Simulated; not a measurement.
Species: Ni. Configuration: [Ar] 3d6 4s2 4p2 (not the ground configuration).

Calculated with a radial shooting solver on a logarithmic mesh with Libxc functionals: Dirac Kohn-Sham, PBEsol, spin-unpolarised, spherical densities, finite nucleus; open shells fill j = l - 1/2 first; Fermi nuclear charge, rms radius 3.7757 fm.

Energy parts (eV):
total: -41314.638
kinetic: 41982.056
electron-nucleus: -98886.831
Hartree: 17255.458
exchange-correlation: -1665.321

Orbitals (lengths in bohr, moments of r in powers of bohr; <r^-3> diverges for s and p1/2; r(max) is where P^2 peaks):
orbital  occ.  eigenvalue (eV)   r(max)  <r^-3>       <r^4>      <r>
1s1/2       2        -8220.038  0.03542       -  0.00003993  0.05412
2s1/2       2        -1000.091   0.2048       -    0.008749   0.2449
2p1/2       2        -874.9477   0.1631       -    0.006358   0.2133
2p3/2       4        -857.5077   0.1658   605.7    0.006685   0.2165
3s1/2       2        -127.7745   0.6365       -      0.6075   0.7304
3p1/2       2         -89.3995   0.6368       -      0.7754   0.7550
3p3/2       4         -87.0924   0.6443   80.70      0.8139   0.7643
3d3/2       4         -24.2004   0.6071   8.385       2.219   0.8698
3d5/2       2         -23.9131   0.6095   8.215       2.264   0.8739
4s1/2       2         -10.1619    1.978       -       68.69    2.366
4p1/2       2          -3.8776    2.427       -       229.5    3.074
4p3/2       0          -3.7499    2.459   4.481       242.9    3.117

The highest occupied level is 4p1/2 at -3.878 eV. The density falls to 0.001 e/bohr^3 at r = 4.64 bohr.

Time and hardware: the calculation behind this took 0.09 s of wall time on one thread (processor not recorded).
